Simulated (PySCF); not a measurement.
TiCpH3: computed shieldings and shifts

TiCpH3, C5H8Ti, point group C1.

Geometry:
```json
{"atom": "Ti1", "x (Å)": "-0.046", "y (Å)": "-0.001", "z (Å)": "-1.304"}
{"atom": "C2", "x (Å)": "-1.177", "y (Å)": "-0.084", "z (Å)": "0.724"}
{"atom": "C3", "x (Å)": "-0.431", "y (Å)": "1.119", "z (Å)": "0.710"}
{"atom": "C4", "x (Å)": "0.939", "y (Å)": "0.770", "z (Å)": "0.652"}
{"atom": "C5", "x (Å)": "1.038", "y (Å)": "-0.643", "z (Å)": "0.650"}
{"atom": "C6", "x (Å)": "-0.272", "y (Å)": "-1.174", "z (Å)": "0.700"}
{"atom": "H7", "x (Å)": "-2.264", "y (Å)": "-0.162", "z (Å)": "0.709"}
{"atom": "H8", "x (Å)": "-0.841", "y (Å)": "2.127", "z (Å)": "0.722"}
{"atom": "H9", "x (Å)": "1.777", "y (Å)": "1.463", "z (Å)": "0.581"}
{"atom": "H10", "x (Å)": "1.963", "y (Å)": "-1.215", "z (Å)": "0.587"}
{"atom": "H11", "x (Å)": "-0.543", "y (Å)": "-2.228", "z (Å)": "0.697"}
{"atom": "H12", "x (Å)": "1.561", "y (Å)": "-0.036", "z (Å)": "-1.872"}
{"atom": "H13", "x (Å)": "-0.844", "y (Å)": "1.435", "z (Å)": "-1.754"}
{"atom": "H14", "x (Å)": "-0.880", "y (Å)": "-1.415", "z (Å)": "-1.760"}
```

GIAO calculations in PySCF on the PBE0-D3(BJ)/def2-SVP structure: isolated species, non-relativistic, equivalent atoms averaged; basis pcSseg-1 (pcSseg-2 on Ti).

Problem. Give the isotropic shieldings (ppm) with B3LYP, PBE, PBE0.

Solution. 
| atoms | environment | B3LYP | PBE | PBE0 |
| --- | --- | --- | --- | --- |
| Ti1 | Ti bonded to 5 C, 3 H | -1508 | -1524 | -1445 |
| C2/C3/C4/C5/C6 | carbon bonded to 2 C, Ti, H | 58.1 | 61.6 | 64.3 |
| H7/H8/H9/H10/H11 | hydrogen on a carbon bonded to 2 C, Ti | 24.71 | 24.55 | 24.51 |
| H12/H13/H14 | hydrogen on a Ti bonded to 5 C | 25.52 | 25.21 | 25.44 |
| HOMO–LUMO gap (eV) | – | 5.29 | 3.35 | 5.79 |

Problem. And the chemical shifts, against references computed in the same way?

Solution. 
```tsv
atoms	nucleus, reference	B3LYP	PBE	PBE0
Ti1	⁴⁹Ti, TiCl4	507	537	504
C2/C3/C4/C5/C6	¹³C, TMS	121.1	118.5	120.2
H7/H8/H9/H10/H11	¹H, TMS	6.67	6.64	6.76
H12/H13/H14	¹H, TMS	5.86	5.99	5.82
```

Problem. Which part of the shielding of Ti1 depends on the functional?

Solution. Diamagnetic: B3LYP 1610, PBE 1610, PBE0 1611 ppm; paramagnetic: B3LYP -3119, PBE -3134, PBE0 -3055 ppm. The diamagnetic part, set mainly by inner electrons, hardly moves; the paramagnetic part goes with low-lying magnetically allowed excitations and carries the spread.

Problem. What couplings does PBE/pcJ-1 (pcSseg-1 on Ti) (without the spin–dipole term) give?

Solution. ¹J(C2,H7) = 172.3, ¹J(C2,C3) = 45.3, ²J(H12,H13) = -19.4, ²J(C2,H8) = 5.9, ²J(C2,C4) = 5.8, ³J(C2,H9) = 8.6, ³J(H7,H8) = 3.4 Hz (averaged over equivalent pairs; isotopes ¹³C, ¹H).

The averaged C atoms aren't alike in the static structure (σ from 46 to 70 ppm); the average presumes fast exchange among these sites.

Wall-clock times with 14 atoms in the input: B3LYP/pcSseg-1 Ti:pcSseg-2 NMR shielding, 54 s; PBE0/pcSseg-1 Ti:pcSseg-2 NMR shielding, 85 s; PBE/pcJ-1 Ti:pcSseg-1 indirect spin-spin coupling, 1.8 min; PBE/pcSseg-1 Ti:pcSseg-2 NMR shielding, 1.8 min. They ran on one thread of AMD EPYC. Each time covers all that its run computed. The hosts were shared, so the times are rough.
